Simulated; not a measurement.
Two isomers of C4H4F6O: A = `FC(F)COC(F)(F)C(F)F`, B = `FC(F)C(F)COC(F)(F)F`.

Program: an electronic-structure code. Geometries: PBE0-D4/def2-TZVP. ΔE: electronic, gas phase. CCSD(T)/CBS adds triple-zeta CCSD(T) − MP2 to the extrapolated MP2 energy (def2 sets, frozen cores). DFT in def2-TZVPP. B3LYP here is the variant with VWN-RPA as its local correlation; programs differ in this. One conformer a species, not always the lowest.

Question: Which isomer does CCSD(T)/CBS put lower? Give the gap. (An estimate is asked.)

Answer: Computed: B, by 26.3 kJ/mol.

Question: Give E(B) − E(A) in kJ/mol with CCSD(T)/def2-TZVPP, B2PLYP, ωB97M-V, CCSD/def2-TZVPP, B3LYP-D4, PBE0-D4, MP2/def2-TZVPP. (Estimate.)

Answer: Computed: CCSD(T)/def2-TZVPP -27.9, B2PLYP -25.4, ωB97M-V -28.1, CCSD/def2-TZVPP -28.3, B3LYP-D4 -23.6, PBE0-D4 -28.4, MP2/def2-TZVPP -29.7. None reverses the order clearly.

Question: Does the order hold for the free energy at 298.15 K (harmonic terms from PBE0-D4)? (Estimate.)

Answer: the program gave: Yes: G(B) − G(A) = -25.2 kJ/mol, for one conformer each. Modes under 60 cm⁻¹, often nearly free rotors, make the harmonic entropy too high.

Largest T1 diagnostic: 0.012.

From BLYP to BHLYP (50 % exact exchange), in def2-TZVPP and without D4, E(B) − E(A) moves by −7.0 kJ/mol. At CCSD(T), def2-SVP lies −7.0 kJ/mol from the extrapolated value and def2-TZVPP −1.6 kJ/mol.

Wall-clock times of runs on species here (15 atoms): PBE0-D4/def2-TZVPP single point (2 runs), 3.2 to 4.4 s each; CCSD(T)/def2-SVP single point (2 runs), 7 to 8.5 s each; PBE0-D4/def2-TZVP relaxation (2 runs), 14 to 40 s each; PBE0-D4/def2-TZVP vibrational analysis (2 runs), 1.9 to 2.7 min each. They ran on one NVIDIA H100 GPU, with 4 threads of AMD EPYC 7R13. The hosts and some GPUs were shared, so the times are rough. The program was a development build.
